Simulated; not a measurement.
```yaml
crystal:
  periodic: [false, false, false]
  atoms:
    - {symbol: C, position_ang: [2.636689, -0.444834, -1.163323]}
    - {symbol: C, position_ang: [2.514027, -1.420275, -0.407235]}
    - {symbol: C, position_ang: [2.500258, -2.556058, 0.395465]}
    - {symbol: C, position_ang: [1.514587, -3.007189, 1.266475]}
    - {symbol: C, position_ang: [0.279459, -2.442961, 1.567533]}
    - {symbol: C, position_ang: [-0.841068, -2.036474, 1.910160]}
    - {symbol: C, position_ang: [-2.103409, -1.689296, 2.379726]}
    - {symbol: C, position_ang: [-2.895268, -0.594596, 2.050608]}
    - {symbol: C, position_ang: [-2.636253, 0.445378, 1.164104]}
    - {symbol: C, position_ang: [-2.514472, 1.419705, 0.406436]}
    - {symbol: C, position_ang: [-2.505025, 2.550054, -0.403963]}
    - {symbol: C, position_ang: [-1.519353, 3.001182, -1.274971]}
    - {symbol: C, position_ang: [-0.279918, 2.442390, -1.568345]}
    - {symbol: C, position_ang: [0.841489, 2.037020, -1.909397]}
    - {symbol: C, position_ang: [2.108131, 1.695251, -2.371269]}
    - {symbol: C, position_ang: [2.900009, 0.600573, -2.042132]}
    - {symbol: H, position_ang: [3.399008, -3.187322, 0.330657]}
    - {symbol: H, position_ang: [1.743162, -3.945045, 1.794300]}
    - {symbol: H, position_ang: [-2.536428, -2.381480, 3.117141]}
    - {symbol: H, position_ang: [-3.866699, -0.542162, 2.564414]}
    - {symbol: H, position_ang: [-3.407962, 3.176047, -0.346619]}
    - {symbol: H, position_ang: [-1.752136, 3.933768, -1.810303]}
    - {symbol: H, position_ang: [2.545462, 2.392849, -3.101081]}
    - {symbol: H, position_ang: [3.875698, 0.553474, -2.548400]}
basis:
  gaussian: {orbitals: def2-TZVP, initial_orbitals: start.molden}
total_charge: -1
magnetization: {spin_polarized: true, initial_magnetization: 1}
hamiltonian: {xc: pbe0, dispersion: d4}
scf: {omitted_lower_state_checks: [starts]}
output: {orbitals: {seedname: orbitals}}
```

The file start.molden holds the orbitals of an earlier run on this structure, at another level or in another basis.

```sh
$ dft run in.yaml --threads 4 --pin off --events-out ev --progress --plain --max-ram 6963MiB
```

**Question.** Does this run fit into the memory that it is given?

**Answer.** No. It has 544 basis functions, and the program plans for 8 GiB where 7 GiB are given.

The PBE0-D4/def2-TZVP single point behind this (24 atoms in its input) lasted 12 s of wall time on 4 threads of Arm Neoverse V2. The host was shared, so the time is rough. The program was a development build.
